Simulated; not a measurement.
Reactions of ClGe2H5 (`[Cl][GeH2][GeH3]`).

Calculated with an electronic-structure code (gas phase, PBE0-D4/def2-TZVP geometries, no zero-point term in ΔE). CCSD(T)/CBS is the MP2 limit (def2-TZVPP, def2-QZVPP) plus CCSD(T) − MP2 in def2-TZVPP, frozen cores. This one scheme is used for every species. DFT in def2-TZVPP. For Br, Ge outer-core shells are correlated without core-valence functions, which leaves a few kJ/mol of doubt a bond. Scalar relativity is left out up to krypton. Each species was taken in one conformer, which may not be the lowest.

```json
{"reaction": "`[Cl][GeH2][GeH3]` + `BO` → `[Cl][GeH3]` + `B[O][GeH3]`", "CCSD(T)/CBS(def2) (kJ/mol)": "12"}
{"reaction": "`[Cl][GeH2][GeH3]` + `F[Si](Cl)(Cl)S[SiH2]Cl` → `Cl[SiH2][S][GeH2][Cl]` + `F[Si](Cl)(Cl)[GeH3]`", "CCSD(T)/CBS(def2) (kJ/mol)": "?"}
{"reaction": "`[Cl][GeH2][GeH3]` + H–F → `[F][GeH2][GeH3]` + HCl", "CCSD(T)/CBS(def2) (kJ/mol)": "25"}
{"reaction": "`[Cl][GeH2][GeH3]` + `OCS` → `OC[S][GeH3]` + `[Cl][GeH3]`", "CCSD(T)/CBS(def2) (kJ/mol)": "?"}
{"reaction": "`[Cl][GeH2][GeH3]` + `C[NH][GeH2][F]` → `[F][GeH2][NH][GeH3]` + `[CH3][GeH2][Cl]`", "CCSD(T)/CBS(def2) (kJ/mol)": "-58"}
{"reaction": "`[Cl][GeH2][GeH3]` + `[SiH3][GeH2][SiH2][GeH2][SiH3]` → `[SiH3][GeH2][SiH2][GeH2][GeH3]` + `[SiH3][GeH2][Cl]`", "CCSD(T)/CBS(def2) (kJ/mol)": "-1"}
{"reaction": "`[Cl][GeH2][GeH3]` + `[SiH3][GeH2][SiH3]` → `[SiH3][GeH2][SiH2][GeH2][GeH3]` + HCl", "CCSD(T)/CBS(def2) (kJ/mol)": "34"}
{"reaction": "`[Cl][GeH2][GeH3]` + `O[SiH]([SiH3])S` → `O[SiH]([SiH3])[GeH3]` + `[SH][GeH2][Cl]`", "CCSD(T)/CBS(def2) (kJ/mol)": "36"}
{"reaction": "`[Cl][GeH2][GeH3]` + `F[CH2][GeH3]` → `F[CH2][GeH2][GeH3]` + `[Cl][GeH3]`", "CCSD(T)/CBS(def2) (kJ/mol)": "0"}
{"reaction": "`[Cl][GeH2][GeH3]` + HBr → `[GeH3][Br]` + `[Cl][GeH3]`", "CCSD(T)/CBS(def2) (kJ/mol)": "?"}
```

(1) Fill in the missing values. (An estimate is asked.)

Largest T1 diagnostic: 0.014, for `BO`.

Answers

(1) The program gave: `[Cl][GeH2][GeH3]` + `F[Si](Cl)(Cl)S[SiH2]Cl` → `Cl[SiH2][S][GeH2][Cl]` + `F[Si](Cl)(Cl)[GeH3]`: +23.8 kJ/mol; `[Cl][GeH2][GeH3]` + `OCS` → `OC[S][GeH3]` + `[Cl][GeH3]`: -16.8 kJ/mol; `[Cl][GeH2][GeH3]` + HBr → `[GeH3][Br]` + `[Cl][GeH3]`: -44.7 kJ/mol.

Wall times of runs on species here (2 to 17 atoms): PBE0-D4/def2-TZVPP single point (26 runs), 0.15 to 15 s each on 2 to 4 threads, plus one NVIDIA H100 GPU for 4 of the runs; PBE0-D4/def2-TZVP vibrational analysis (19 runs), 1.2 s to 3.4 min each on 2 to 4 threads, plus one NVIDIA H100 GPU for one of the runs. They ran on various AMD EPYC, Arm Neoverse and Intel Xeon processors (where recorded). Some hosts and some GPUs were shared, so the times are rough. The program was a development build.
